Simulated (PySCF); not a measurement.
Compound: C7H7NS.
SMILES with atom numbers: `[H]/[N:1]=[CH:2]\[c:3]1[cH:4][cH:5][c:6]([SH:7])[cH:8][cH:9]1` (hydrogens: H10 on N1; H11 on C2; H12 on C4; H13 on C5; H14 on S7; H15 on C8; H16 on C9)

Cartesian coordinates in Å at the GFN2-xTB level; atoms count from 1:
```xyz
16
C7H7NS angstrom
N     -3.369   -0.053   -0.402
C     -2.351   -0.698   -0.035
C     -0.947   -0.281   -0.005
C      0.033   -1.204    0.361
C      1.366   -0.853    0.392
C      1.744    0.443    0.059
S      3.432    0.952    0.078
C      0.779    1.379   -0.301
C     -0.550    1.017   -0.333
H     -3.188    0.897   -0.724
H     -2.537   -1.715    0.305
H     -0.258   -2.212    0.621
H      2.113   -1.581    0.675
H      3.933   -0.222    0.460
H      1.081    2.384   -0.552
H     -1.288    1.756   -0.611
```

Computed with PBE0/def2-SVPD in PySCF (dipole) on a GFN2-xTB geometry, gas phase.

Take the most abundant isotopes and a rigid rotor. The values belong to one conformer with, in the numbering `[H]/[N:1]=[CH:2]\[c:3]1[cH:4][cH:5][c:6]([SH:7])[cH:8][cH:9]1`, N1–C2–C3–C4 -176°, C5–C6–S7–H 0°.

(1) Give the principal moments of inertia and the rotational constants in MHz.

(2) What kind of rotor is it?

(3) What does the inertial defect say?

(4) Give the other two planar moments, Paa and Pbb, and the rms extents of the mass along the axes.

(5) List the rotational levels J(Ka,Kc) to J = 3 (MHz).

(6) Predict some low-J microwave lines.

Results:

(1) Ia = 100.61, Ib = 717.55, Ic = 818.00 u·Å²; 505379 MHz·u·Å²/I gives A = 5023, B = 704.3, C = 617.8 MHz.

(2) A near-prolate asymmetric top; Ray's κ = -0.961.

(3) Not planar: Δ = Ic − Ia − Ib = -0.16 u·Å². For a rigid frame Δ = −2 Σ m c², so Σ m c² = 0.08 u·Å² lies off the ab plane: 0.02 from hydrogen and 0.06 from heavier atoms. The atom farthest from that plane is 0.11 Å away.

(4) Paa = Σ m a² = (Ib + Ic − Ia)/2 = 717.47 and Pbb = Σ m b² = (Ia + Ic − Ib)/2 = 100.53 u·Å². With the mass M = 137.03 u, the rms extents √(P/M) along a, b and c are 2.29, 0.86, 0.02 Å.

(5) Above 0(0,0):
J = 1: 1(0,1) 1322, 1(1,1) 5641, 1(1,0) 5727
J = 2: 2(0,2) 3965, 2(1,2) 8199, 2(1,1) 8458, 2(2,1) 21414, 2(2,0) 21416
J = 3: 3(0,3) 7926, 3(1,3) 12035, 3(1,2) 12553, 3(2,2) 25381, 3(2,1) 25387, 3(3,1) 47192, 3(3,0) 47192
The levels of one J sum to (2J + 1)J(J + 1)(A + B + C)/3.

(6) The dipole components are |μa| = 2.51 D, |μb| = 0.88 D, |μc| = 0.01 D. Intensities carry the squares of the components, which stand as 1.00 : 0.12 : 0.00 (a : b : c). Some of the stronger lines:

| type | branch | J(Ka,Kc) | MHz | lower level (cm⁻¹) |
| --- | --- | --- | --- | --- |
| b | R | 4(0,4) ← 3(1,3) | 1168 | 0.401 |
| a | R | 1(0,1) ← 0(0,0) | 1322 | 0.000 |
| a | R | 2(1,2) ← 1(1,1) | 2558 | 0.188 |
| a | R | 2(0,2) ← 1(0,1) | 2643 | 0.044 |
| a | R | 2(1,1) ← 1(1,0) | 2731 | 0.191 |
| a | R | 3(0,3) ← 2(0,2) | 3961 | 0.132 |
| a | R | 3(2,2) ← 2(2,1) | 3966 | 0.714 |
| a | R | 3(1,2) ← 2(1,1) | 4095 | 0.282 |
| b | Q | 2(1,1) ← 2(0,2) | 4493 | 0.132 |
| b | Q | 3(1,2) ← 3(0,3) | 4627 | 0.264 |
| b | Q | 4(1,3) ← 4(0,4) | 4810 | 0.440 |
| a | R | 4(1,4) ← 3(1,3) | 5113 | 0.401 |
| a | R | 4(0,4) ← 3(0,3) | 5276 | 0.264 |
| a | R | 4(3,2) ← 3(3,1) | 5291 | 1.574 |
| a | R | 4(3,1) ← 3(3,0) | 5291 | 1.574 |
| a | R | 4(2,2) ← 3(2,1) | 5300 | 0.847 |
| b | R | 1(1,1) ← 0(0,0) | 5641 | 0.000 |
| b | R | 2(1,2) ← 1(0,1) | 6877 | 0.044 |
| b | Q | 2(2,0) ← 2(1,1) | 12958 | 0.282 |
| b | Q | 3(2,2) ← 3(1,3) | 13346 | 0.401 |
| b | R | 2(2,1) ← 1(1,0) | 15687 | 0.191 |
| b | R | 2(2,0) ← 1(1,1) | 15775 | 0.188 |
| b | R | 3(2,1) ← 2(1,2) | 17189 | 0.273 |
| b | R | 4(2,3) ← 3(1,2) | 18115 | 0.419 |
| b | R | 4(2,2) ← 3(1,3) | 18653 | 0.401 |
| b | R | 3(3,1) ← 2(2,0) | 25776 | 0.714 |
| b | R | 3(3,0) ← 2(2,1) | 25777 | 0.714 |
| b | R | 4(4,1) ← 3(3,0) | 35823 | 1.574 |

No frequency check. Zero-point vibration and centrifugal distortion are left out. Quadrupole hyperfine structure (14N) is left out.

On Arm Neoverse V2, one thread, no GPU, on a shared host, this took 46 s wall and 0.99 GiB of memory at its peak. This is the PBE0/def2-SVPD job that gave the dipole, with the excitations it also computed.
